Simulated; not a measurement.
Ideal-gas functions of C$_{2}$H$_{3}$FGe, SMILES `C#[C][GeH2][F]` at 400 K and 1 bar, from a frequency run at PBE0-D4/def2-TZVP.

Molar mass 118.65 g/mol, point group Cs (symmetry number 1), electronic degeneracy 1, moments of inertia 41.54, 167.689, 202.561 u Å². Harmonic wavenumbers (cm⁻¹, unscaled): 130, 213, 319, 531, 574, 668, 703, 729, 748, 802, 867, 2169, 2197, 2201, 3465.

Use S(trans) = R[1.5 ln M + 2.5 ln T − 1.1517]; rotational temperatures θ = 24.2544 K / I; S(rot) = R[ln(√π/σ · √(T³/θAθBθC)) + 1.5]; for each mode x = 1.438777 ν̃/T, S = R[x/(eˣ − 1) − ln(1 − e⁻ˣ)] and H = RT x/(eˣ − 1); 1 cm⁻¹ = 0.0119627 kJ/mol; R = 8.31446 J/(mol·K).

Q: By hand: the entropy, in J/(mol·K).

A: Translation 174.5. Rotation: θ = 0.5839, 0.1446, 0.1197 K, giving 111.1. Vibration, mode by mode: 14.71, 10.73, 7.61, 4.09, 3.62, 2.78, 2.51, 2.33, 2.21, 1.90, 1.58, 0.03, 0.03, 0.03, 0.00, in all 54.2. Electronic 0.0. Sum 339.8 J/(mol·K).

Q: By hand: H − E and G − E in kJ/mol, counted from the electronic energy.

A: Zero-point energy ½ × 16316 × 0.0119627 = 97.6; thermal vibration 12.6; translation, rotation and pV give 4 RT = 13.3. H − E = 123.5 kJ/mol, and G − E = 123.5 − 400 × 339.8/1000 = -12.4 kJ/mol.

Vibration gives 16 % of the entropy, 14.7 J/(mol·K) of it from the mode under 150 cm⁻¹: soft modes count most, and the harmonic formula is weakest for them.

Wall times of runs on this molecule (7 atoms): PBE0-D4/def2-TZVP relaxation, 16 s; PBE0-D4/def2-TZVP vibrational analysis, 82 s. They ran on 2 threads (processor not recorded). The program was a development build.
